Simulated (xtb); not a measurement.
C₄H₉Si, charge +1, singlet, geometry from GFN2-xTB (a state made from the parent by changing its charge); GFN0-xTB (xtb).

xtb was given this input:
```
$ xtb mol.xyz --gfn 0 --chrg 1 --etemp 3000 --json

# file mol.xyz
14

C      2.32814132    -0.66711012    -0.21649868
C      1.47056106     0.32880403     0.00992079
Si    -0.38726672     0.13816622     0.04106677
C     -1.43119470     1.65053800     0.42873888
C     -1.17607110    -1.53215791    -0.30896816
H      2.01604254    -1.68227743    -0.40342937
H      3.39327241    -0.49743624    -0.22139537
H      1.86984957     1.32244465     0.19060819
H     -2.04340588     1.93725168    -0.42637246
H     -2.11450857     1.45982252     1.25640428
H     -0.82101995     2.51347660     0.69792106
H     -0.91291265    -2.26457865     0.45456891
H     -0.84976479    -1.93710865    -1.26725196
H     -2.26443812    -1.46636559    -0.33514515
```

What the program printed (banner, timings and long lists left out):

```
   ID    Z sym.   atoms
    1    6 C      1, 2, 4, 5
    2   14 Si     3
    3    1 H      6-14

           -------------------------------------------------
          |                Calculation Setup                |
           -------------------------------------------------

           -------------------------------------------------
          |                 G F N 0 - x T B                 |
           -------------------------------------------------

          ...................................................
          :                      SETUP                      :
          :.................................................:
          :  # basis functions                  44          :
          :  # atomic orbitals                  43          :
          :  # shells                           29          :
          :  # electrons                        28          :
          :  electronic temp.         3000.0000000     K    :
          :  accuracy                    1.0000000          :
          :  -> integral cutoff          0.2500000E+02      :
          :  -> integral neglect         0.1000000E-07      :
          ...................................................

         :::::::::::::::::::::::::::::::::::::::::::::::::::::
         ::                     SUMMARY                     ::
         :::::::::::::::::::::::::::::::::::::::::::::::::::::
         :: total energy             -13.516793293917 Eh    ::
         :: gradient norm              0.024902390208 Eh/a0 ::
         :: HOMO-LUMO gap              3.432876443524 eV    ::
         ::.................................................::
         :: H0 energy                -15.032985531059 Eh    ::
         :: repulsion energy           0.264082211303 Eh    ::
         :: electrostat energy         1.255371039819 Eh    ::
         :: -> Gsolv                   0.000000000000 Eh    ::
         ::    -> Gsasa                0.000000000000 Eh    ::
         ::    -> Gshift               0.000000000000 Eh    ::
         :: dispersion energy         -0.003261013981 Eh    ::
         :: short-range corr.          0.000000000000 Eh    ::
         :: add. restraining           0.000000000000 Eh    ::
         :: total charge               1.000000000000 e     ::
         :::::::::::::::::::::::::::::::::::::::::::::::::::::

           -------------------------------------------------
          |                Property Printout                |
           -------------------------------------------------

    * Orbital Energies and Occupations

         #    Occupation            Energy/Eh            Energy/eV
      -------------------------------------------------------------
         1        2.0000           -0.6382638             -17.3680
         2        2.0000           -0.6282575             -17.0958
         3        2.0000           -0.6199423             -16.8695
         4        2.0000           -0.5965293             -16.2324
         5        2.0000           -0.5552380             -15.1088
         6        2.0000           -0.5296062             -14.4113
         7        2.0000           -0.5273443             -14.3498
         8        2.0000           -0.5268687             -14.3368
         9        2.0000           -0.5266006             -14.3295
        10        2.0000           -0.5246198             -14.2756
        11        2.0000           -0.5069300             -13.7943
        12        1.9994           -0.4518196             -12.2946
        13        1.9988           -0.4442841             -12.0896
        14        1.9981           -0.4401538             -11.9772 (HOMO)
        15        0.0036           -0.3139980              -8.5443 (LUMO)
        16        0.0000           -0.2575884              -7.0093
        17        0.0000           -0.2201455              -5.9905
        18                         -0.1799151              -4.8957
        19                         -0.1788851              -4.8677
        20                         -0.1512896              -4.1168
        21                         -0.1281215              -3.4864
        22                         -0.1230606              -3.3487
        23                         -0.1198982              -3.2626
        24                         -0.1036563              -2.8206
        25                         -0.0989590              -2.6928
       ...                                ...                  ...
        43                          0.6482532              17.6399
      -------------------------------------------------------------
                  HL-Gap            0.1261559 Eh            3.4329 eV
             Fermi-level            0.0000000 Eh            0.0000 eV

     #   Z          covCN         q      C6AA      α(0)
     1   6 C        2.851    -0.195    34.923     9.655
     2   6 C        2.785    -0.300    38.337    10.109
     3  14 Si       2.653     0.659   191.693    29.680
     4   6 C        3.651    -0.725    44.858     9.725
     5   6 C        3.651    -0.721    44.691     9.707
     6   1 H        0.926     0.196     1.120     1.655
     7   1 H        0.926     0.228     0.969     1.540
     8   1 H        0.925     0.224     0.983     1.551
     9   1 H        0.925     0.275     0.788     1.388
    10   1 H        0.925     0.275     0.787     1.387
    11   1 H        0.924     0.273     0.795     1.395
    12   1 H        0.925     0.269     0.807     1.405
    13   1 H        0.925     0.269     0.809     1.406
    14   1 H        0.924     0.275     0.788     1.388

 Mol. C6AA /au·bohr⁶  :       2233.596428
 Mol. C8AA /au·bohr⁸  :      78478.857599
 Mol. α(0) /au        :         81.991465

Wiberg/Mayer (AO) data.
largest (>0.10) Wiberg bond orders for each atom

 ---------------------------------------------------------------------------
     #   Z sym  total        # sym  WBO       # sym  WBO       # sym  WBO
 ---------------------------------------------------------------------------
     1   6 C    3.984 --     2 C    1.950     6 H    0.975     7 H    0.974
     2   6 C    3.942 --     1 C    1.950     3 Si   0.974     8 H    0.959
     3  14 Si   3.317 --     4 C    1.011     5 C    1.011     2 C    0.974
     4   6 C    3.937 --     3 Si   1.011    11 H    0.955    10 H    0.953
                             9 H    0.952
     5   6 C    3.940 --     3 Si   1.011    14 H    0.955    13 H    0.953
                            12 H    0.953
     6   1 H    0.989 --     1 C    0.975
     7   1 H    0.989 --     1 C    0.974
     8   1 H    0.992 --     2 C    0.959
     9   1 H    0.985 --     4 C    0.952
    10   1 H    0.984 --     4 C    0.953
    11   1 H    0.983 --     4 C    0.955
    12   1 H    0.984 --     5 C    0.953
    13   1 H    0.984 --     5 C    0.953
    14   1 H    0.984 --     5 C    0.955
 ---------------------------------------------------------------------------

Topologies differ in total number of bonds
Writing topology from bond orders to xtbtopo.mol

 dipole moment from electron density (au)
     X       Y       Z
  -0.6500   0.0892   0.0398  total (Debye):    1.671

           -------------------------------------------------
          | TOTAL ENERGY              -13.516793293917 Eh   |
          | GRADIENT NORM               0.024902390208 Eh/α |
          | HOMO-LUMO GAP               3.432876443524 eV   |
           -------------------------------------------------

normal termination of xtb
```
